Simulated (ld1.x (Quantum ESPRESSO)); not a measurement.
## Scattering properties, PAW potential for rhodium

```
Element                 : Rh
Generator               : ld1.x (Quantum ESPRESSO) 7.5
Type                    : PAW
Functional              : LDA (PZ)
Relativity              : scalar-relativistic
Frozen core             : [Ar] 3d10
Valence charge          : 17
Reference configuration : 4s2 4p6 4d8.5 5s0.5 5p0
Partial waves           : 4s (bound): rcut 1.30, rcutus 1.60 bohr; 5s (bound): rcut 1.30, rcutus 1.60 bohr; 4p (bound): rcut 1.90, rcutus 2.15 bohr; 5p (bound, empty): rcut 1.90, rcutus 2.15 bohr; 4d (bound): rcut 1.40, rcutus 1.80 bohr; 4d channel at 1.7 Ry: rcut 1.40, rcutus 1.80 bohr
Local potential         : all-electron potential smoothed inside 1.30 bohr (lloc = -1)
Core correction         : a·sin(br)/r model core, default radius (ld1.x builds one for every PAW set, though the input has nlcc=.false.)
Augmentation charge     : BESSEL, radius 1.45 bohr
```

The phase is arctan(r·u′/u) with u = r·R(r), unwrapped; energies in Ry, scanned from -8 to 5 Ry. A pole is an energy at which the radial function vanishes at the test radius. The pseudo phase is shifted by a multiple of π to meet the all-electron one at the reference energy, and phase errors are pseudo minus all-electron; the curves can meet again beyond the range given. Levels narrower than the energy grid can be missing from the lists of poles.

Q: For each channel, where are the poles, and over which energies does the pseudopotential scatter like the atom?

A:

```json
{"channel": "s", "radius (bohr)": "2.34", "reference energy (Ry)": "-0.30", "poles, all-electron": "-5.91, 3.55", "poles, pseudo": "-5.91, 3.55", "unbroken range about the reference energy with phases within 0.05 rad": "the whole range", "phase error 1 Ry above the reference energy (rad)": "+0.000"}
{"channel": "p", "radius (bohr)": "2.34", "reference energy (Ry)": "-0.05", "poles, all-electron": "-3.49", "poles, pseudo": "-3.47, -2.76, 3.45", "unbroken range about the reference energy with phases within 0.05 rad": "-2.0 to 0.6", "phase error 1 Ry above the reference energy (rad)": "-0.159"}
{"channel": "d", "radius (bohr)": "2.34", "reference energy (Ry)": "-0.36", "poles, all-electron": "0.19", "poles, pseudo": "0.03, 0.22", "unbroken range about the reference energy with phases within 0.05 rad": "below 0.0", "phase error 1 Ry above the reference energy (rad)": "-3.139"}
```

The ghost test of this file was not conclusive. Its overlap operator is not positive definite in a basis up to 400 Ry (lowest eigenvalue p -0.63), so the file is unfit for use: the generalised eigenproblem breaks down once the basis is large enough, and its test numbers describe a broken file.

Phases in the p channel:

| E (Ry) | all-electron | pseudo |
| --- | --- | --- |
| -8.00 | 1.410 | 4.558 |
| -7.76 | 1.407 | 4.556 |
| -7.52 | 1.404 | 4.553 |
| -7.28 | 1.401 | 4.550 |
| -7.04 | 1.397 | 4.547 |
| -6.80 | 1.393 | 4.544 |
| -6.56 | 1.389 | 4.541 |
| -6.32 | 1.384 | 4.537 |
| -6.08 | 1.379 | 4.533 |
| -5.84 | 1.373 | 4.529 |
| -5.60 | 1.367 | 4.524 |
| -5.36 | 1.359 | 4.518 |
| -5.12 | 1.350 | 4.512 |
| -4.88 | 1.339 | 4.504 |
| -4.64 | 1.324 | 4.493 |
| -4.40 | 1.302 | 4.477 |
| -4.16 | 1.262 | 4.447 |
| -3.92 | 1.149 | 4.362 |
| -3.68 | -0.554 | 2.735 |
| -3.44 | -1.616 | 1.551 |
| -3.20 | -1.712 | 1.494 |
| -2.96 | -1.751 | 1.542 |
| -2.72 | -1.777 | -3.028 |
| -2.48 | -1.798 | -1.946 |
| -2.24 | -1.816 | -1.893 |
| -2.00 | -1.835 | -1.885 |
| -1.76 | -1.855 | -1.891 |
| -1.52 | -1.877 | -1.903 |
| -1.28 | -1.901 | -1.921 |
| -1.04 | -1.929 | -1.944 |
| -0.80 | -1.964 | -1.973 |
| -0.56 | -2.005 | -2.011 |
| -0.32 | -2.058 | -2.060 |
| -0.08 | -2.127 | -2.127 |
| 0.16 | -2.221 | -2.223 |
| 0.40 | -2.354 | -2.368 |
| 0.64 | -2.548 | -2.596 |
| 0.88 | -2.830 | -2.959 |
| 1.12 | -3.201 | -3.435 |
| 1.36 | -3.585 | -3.861 |
| 1.60 | -3.892 | -4.145 |
| 1.84 | -4.105 | -4.323 |
| 2.08 | -4.251 | -4.439 |
| 2.32 | -4.353 | -4.519 |
| 2.56 | -4.427 | -4.579 |
| 2.80 | -4.484 | -4.625 |
| 3.04 | -4.528 | -4.662 |
| 3.28 | -4.564 | -4.693 |
| 3.52 | -4.594 | -4.719 |
| 3.76 | -4.619 | -4.743 |
| 4.00 | -4.641 | -4.765 |
| 4.24 | -4.660 | -4.785 |
| 4.48 | -4.678 | -4.804 |
| 4.72 | -4.694 | -4.823 |
| 4.96 | -4.708 | -4.842 |

Run time: the calculation behind this needed 1.1 s (wall time) on one thread (processor not recorded).
